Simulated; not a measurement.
`CC1=C[CH]1[SnH3]` + NH₃ → `[NH2][SnH3]` + `CC1=CC1`  (ligand exchange at the Sn–C bond)

Isolated molecules relaxed with PBE0-D4/def2-TZVP; ΔE leaves out vibrations. CCSD(T)/CBS adds triple-zeta CCSD(T) − MP2 to the extrapolated MP2 energy (def2 sets, frozen cores). This one scheme is used for every species. Functionals use def2-TZVPP. B3LYP here is the variant with VWN-RPA as its local correlation; programs differ in this. Elements past krypton have def2 core potentials. For Sn outer-core shells are correlated without core-valence functions, which leaves a few kJ/mol of doubt a bond.

CCSD(T)/CBS gives -0.11 eV.

Another level gave -0.14 eV. Which?
A. r2SCAN-D4/def2-TZVPP
B. B3LYP/def2-TZVPP
C. HF/def2-TZVPP
D. MP2/def2-TZVPP

A. r2SCAN-D4 -0.14, MP2/def2-TZVPP -0.08, B3LYP -0.21, HF/def2-TZVPP -0.31 eV.

Largest T1 diagnostic among the species: 0.013.

In def2-TZVPP, CCSD(T) changes the Hartree–Fock value by +0.19 eV (the triples alone add +0.03 eV) and MP2 changes it by +0.22 eV. The D4 term adds +0.08 eV with B3LYP and +0.04 eV with PBE0; it sums over pairs of atoms, weighted by their polarisabilities, and B3LYP, whose exchange is more repulsive, gets the larger term.

CCSD(T)/CBS has its own doubt, a few kJ/mol and more with outer-core shells, so smaller differences from it don't rank the levels.

Wall-clock times of runs on species here (4 to 13 atoms): PBE0-D4/def2-TZVPP single point (4 runs), 0.46 to 3.7 s each on 2 to 4 threads, plus one NVIDIA H100 GPU for one of the runs; PBE0-D4/def2-TZVP vibrational analysis (3 runs), 7.5 to 58 s each on 2 to 4 threads. They ran on AMD EPYC 7R13 or Arm Neoverse V2 (where recorded). Some hosts and some GPUs were shared, so the times are rough. The program was a development build.
